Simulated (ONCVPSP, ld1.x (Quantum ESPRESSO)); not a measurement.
# Pseudopotentials across the periodic table

Generated with ld1.x 7.5 (TM, RRKJ, ultrasoft, PAW), atompaw 4.2 or ONCVPSP 4.0.1. The cutoff is in Ry: for ld1.x and atompaw files where the sum of valence levels is converged to 10 mRy in a Bessel basis, for ONCV files where the hardest occupied wave has 1 mHa per electron of residual kinetic energy. The error is the largest all-electron minus pseudo excitation energy over each file’s own four to seven test configurations (ionisations up to +4, promotions, holes and added fractions of an electron), all of which were solved. The labels leave out finer settings (local radius, basis sizes, second energies), which also bear on the numbers. Spin-polarised tests are not counted. The rows are a selection from randomly drawn settings: files with unsolved tests, undetermined cutoffs or missed reference levels are left out.

A true bound ghost makes a file unfit for plane-wave use even where its test errors are small: the radial tests pick states by their node count and pass the ghost by.

| element | potential | cutoff (Ry) | largest error (meV) | bound ghosts |
| --- | --- | --- | --- | --- |
| Be | RRKJ, LDA (PZ), non-relativistic, rc 1.95/2.50/2.65 (spd), local s, core correction no, reference 2s1.5 2p0 | 10 | +13 | none |
| Cr | ONCV, PW91, scalar-relativistic, rc 1.20/1.30/2.15/2.40 (spdf), local smoothed, core correction yes, reference 3s2 3p6 3d4.5, qcut 8.9/8.8/6.2/4.9, projectors 2/2/3/2 | 64 | +36 | none |
| Hf | ONCV, PBEsol, scalar-relativistic, rc 1.10/2.05/2.30 (spd), local smoothed, core correction yes, reference 5s2 5p6 5d2, qcut 4.8/6.1/8.3, projectors 2/2/2 | 274 | +45 | s, p |
| Ta | ONCV, PBE, scalar-relativistic, rc 1.50/2.15/3.10 (spd), local smoothed, core correction yes, reference 5s2 5p6 5d4 6s1, qcut 7.8/6.2/4.3, projectors 2/2/2 | 48 | +175 | none |
| Tl | TM, PBE, fully relativistic, rc 1.90/2.00/2.20 (spd), local d, core correction no, reference 6s2 6p0.5 | 30 | +331 | s, p3/2, p1/2 |
| Fr | ONCV, PBE, scalar-relativistic, rc 2.90/3.30/2.90 (spd), local d, core correction yes, reference 6s2 6p6 7s1, qcut 4.6/5.1/3, projectors 2/2/0 | 14 | -85 | none |

(1) Fill in the row for Zn: ONCV, PBE, scalar-relativistic, rc 0.90/0.95/0.90 (spd), local d, core correction yes, reference 3s2 3p6 3d10 4s1, qcut 10.5/12.9/15.6, projectors 2/2/0.

(2) Fill in the row for K: TM, LDA (PZ), scalar-relativistic, rc 3.50/3.10/2.90 (spd), local s, core correction no, reference 4s1 4p0.

Results:

(1) cutoff 210 Ry, largest error -39 meV, bound ghosts: s.

(2) cutoff 6 Ry, largest error +60 meV, bound ghosts: p.

Run times: 8 timed runs behind this took 2.7 to 13 s of wall time each (median 4.1 s), on one thread (processor not recorded).
